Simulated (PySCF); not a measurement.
## Spinor energies of Np⁵⁸⁺ (neptunium, charge +58)

Start: [Ar] 3d10 4s2 4p5; 4p1/2 filled at m_j = -1/2, +1/2; 4p3/2 filled at m_j = -1/2, +1/2, +3/2. Calculated with PySCF 2.14 in an even-tempered Gaussian basis (16 s from 9.9 bohr⁻², ratio 2.8; 14 p from 13 bohr⁻², ratio 2.8; 8 d from 23 bohr⁻², ratio 2.8; 4 f from 57 bohr⁻², ratio 3): generalised Hartree-Fock with the X2C-1e Hamiltonian and a Gaussian nucleus; one run each with spin-orbit coupling (SO) switched off, then screened by Boettger's factors.

```csv
spinor shell,electrons,"ε, spin-free (eV)","ε, screened SO (eV)",weight of nominal j (screened SO),"rms radius, screened SO (bohr)"
1s1/2,2,-122812.2,-122723.5,1.000,0.0150
2s1/2,2,-25960.8,-25930.7,1.000,0.0608
2p1/2,2,-22129.4,-25119.7,1.000,0.0509
2p3/2,4,-22129.4,-21069.0,1.000,0.0605
3s1/2,2,-9014.6,-9003.1,1.000,0.154
3p1/2,2,-7927.7,-8647.5,1.000,0.145
3p3/2,4,-7927.7,-7661.6,1.000,0.163
3d3/2,4,-7007.3,-7121.7,1.000,0.141
3d5/2,6,-7007.3,-6921.3,1.000,0.145
4s1/2,2,-4262.6,-4258.6,1.000,0.321
4p1/2,2,-3874.7,-4109.4,1.000,0.311
4p3/2,3,-3874.7,-3786.7,1.000,0.334
```

| quantity | spin-free | screened SO |
| --- | --- | --- |
| E (hartree) | -26023.31606 | -26117.96806 |
| M_J | 3/2 | 3/2 |
| ⟨J²⟩ | 3.750 | 3.750 |
| ⟨L²⟩ | 2.000 | 2.193 |
| ⟨S²⟩ | 0.750 | 0.943 |

Each row is a mean over spinors that exchange with the open shell spreads.

Breit and QED terms are absent; they matter most for the inner s and p1/2 levels.

Densities and radii are taken from the X2C orbitals without a picture-change correction, which distorts them close to the nucleus.

Without spin-orbit coupling the j labels of p, d and f shells carry no meaning; the spin-free column gives the mean over the occupied spinors of each nl shell.

Cost: two timed runs behind this took 9.3 s of wall time each, on one thread of Arm Neoverse N1. The hosts were shared with other jobs. Work shared with other runs, such as the integrals, isn't counted.
